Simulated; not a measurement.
All-electron atom: Ra III in [Rn] (the NIST ground configuration).

All-electron calculation, Dirac Kohn-Sham, PBEsol, spin-unpolarised, spherical densities, finite nucleus; Fermi nuclear charge, rms radius 5.7211 fm. Program: a radial shooting solver on a logarithmic mesh with Libxc functionals.

Energy parts (eV):
part                       energy
total                  -681150.22
kinetic                 814931.78
electron-nucleus      -1740317.87
Hartree                 256068.45
exchange-correlation    -11832.58

Orbitals (lengths in bohr, moments of r in powers of bohr; r(max) is where P^2 peaks):
[
 {"orbital": "1s1/2", "occ.": "2", "eigenvalue (eV)": "-103878.5", "r(max)": "0.008787", "<r^4>": "2.480e-07", "<r>": "0.01457", "small-component weight": "1.15e-01"},
 {"orbital": "2s1/2", "occ.": "2", "eigenvalue (eV)": "-19083.18", "r(max)": "0.05192", "<r^4>": "0.00003440", "<r>": "0.06048", "small-component weight": "2.68e-02"},
 {"orbital": "2p1/2", "occ.": "2", "eigenvalue (eV)": "-18390.30", "r(max)": "0.03743", "<r^4>": "0.00001989", "<r>": "0.04922", "small-component weight": "2.70e-02"},
 {"orbital": "2p3/2", "occ.": "4", "eigenvalue (eV)": "-15316.96", "r(max)": "0.04586", "<r^4>": "0.00003510", "<r>": "0.05890", "small-component weight": "2.32e-02"},
 {"orbital": "3s1/2", "occ.": "2", "eigenvalue (eV)": "-4741.926", "r(max)": "0.1463", "<r^4>": "0.001229", "<r>": "0.1573", "small-component weight": "9.14e-03"},
 {"orbital": "3p1/2", "occ.": "2", "eigenvalue (eV)": "-4423.992", "r(max)": "0.1357", "<r^4>": "0.001049", "<r>": "0.1481", "small-component weight": "9.10e-03"},
 {"orbital": "3p3/2", "occ.": "4", "eigenvalue (eV)": "-3724.502", "r(max)": "0.1525", "<r^4>": "0.001589", "<r>": "0.1656", "small-component weight": "7.99e-03"},
 {"orbital": "3d3/2", "occ.": "4", "eigenvalue (eV)": "-3206.911", "r(max)": "0.1177", "<r^4>": "0.001019", "<r>": "0.1432", "small-component weight": "7.88e-03"},
 {"orbital": "3d5/2", "occ.": "6", "eigenvalue (eV)": "-3061.784", "r(max)": "0.1222", "<r^4>": "0.001150", "<r>": "0.1484", "small-component weight": "7.60e-03"},
 {"orbital": "4s1/2", "occ.": "2", "eigenvalue (eV)": "-1171.941", "r(max)": "0.3266", "<r^4>": "0.02566", "<r>": "0.3439", "small-component weight": "3.25e-03"},
 {"orbital": "4p1/2", "occ.": "2", "eigenvalue (eV)": "-1030.164", "r(max)": "0.3229", "<r^4>": "0.02644", "<r>": "0.3430", "small-component weight": "3.16e-03"},
 {"orbital": "4p3/2", "occ.": "4", "eigenvalue (eV)": "-851.9950", "r(max)": "0.3562", "<r^4>": "0.03888", "<r>": "0.3787", "small-component weight": "2.73e-03"},
 {"orbital": "4d3/2", "occ.": "4", "eigenvalue (eV)": "-622.2382", "r(max)": "0.3450", "<r^4>": "0.04221", "<r>": "0.3780", "small-component weight": "2.52e-03"},
 {"orbital": "4d5/2", "occ.": "6", "eigenvalue (eV)": "-589.1318", "r(max)": "0.3548", "<r^4>": "0.04711", "<r>": "0.3889", "small-component weight": "2.42e-03"},
 {"orbital": "4f5/2", "occ.": "6", "eigenvalue (eV)": "-288.2845", "r(max)": "0.3058", "<r^4>": "0.05620", "<r>": "0.3850", "small-component weight": "2.07e-03"},
 {"orbital": "4f7/2", "occ.": "8", "eigenvalue (eV)": "-280.0527", "r(max)": "0.3101", "<r^4>": "0.05938", "<r>": "0.3907", "small-component weight": "2.03e-03"},
 {"orbital": "5s1/2", "occ.": "2", "eigenvalue (eV)": "-253.4196", "r(max)": "0.6898", "<r^4>": "0.5086", "<r>": "0.7325", "small-component weight": "9.85e-04"},
 {"orbital": "5p1/2", "occ.": "2", "eigenvalue (eV)": "-200.5606", "r(max)": "0.7140", "<r^4>": "0.6330", "<r>": "0.7679", "small-component weight": "8.95e-04"},
 {"orbital": "5p3/2", "occ.": "4", "eigenvalue (eV)": "-161.3752", "r(max)": "0.7868", "<r^4>": "0.9492", "<r>": "0.8494", "small-component weight": "7.54e-04"},
 {"orbital": "5d3/2", "occ.": "4", "eigenvalue (eV)": "-84.4678", "r(max)": "0.8679", "<r^4>": "1.846", "<r>": "0.9791", "small-component weight": "5.67e-04"},
 {"orbital": "5d5/2", "occ.": "6", "eigenvalue (eV)": "-78.9056", "r(max)": "0.8933", "<r^4>": "2.098", "<r>": "1.010", "small-component weight": "5.36e-04"},
 {"orbital": "6s1/2", "occ.": "2", "eigenvalue (eV)": "-47.0165", "r(max)": "1.520", "<r^4>": "14.10", "<r>": "1.672", "small-component weight": "2.18e-04"},
 {"orbital": "6p1/2", "occ.": "2", "eigenvalue (eV)": "-32.9360", "r(max)": "1.685", "<r^4>": "24.16", "<r>": "1.895", "small-component weight": "1.69e-04"},
 {"orbital": "6p3/2", "occ.": "4", "eigenvalue (eV)": "-27.1293", "r(max)": "1.889", "<r^4>": "38.45", "<r>": "2.129", "small-component weight": "1.34e-04"}
]

The highest occupied level is 6p3/2 at -27.129 eV. The density falls to 0.001 e/bohr^3 at r = 3.92 bohr. For comparison, the ionisation energy in NIST's Atomic Spectra Database is 31 eV (theoretical). In exact Kohn-Sham theory the highest level is minus the ionisation energy, but local and semilocal functionals leave it too shallow, through self-interaction and a potential that decays too fast; potentials with the right tail come closer. Summed over all electrons, <r^2> = 57.69 bohr^2, which gives a Langevin (diamagnetic) susceptibility term of -45.7 x 10^-6 cm^3/mol.

The calculation behind this needed 0.18 s of wall time on one thread (processor not recorded).
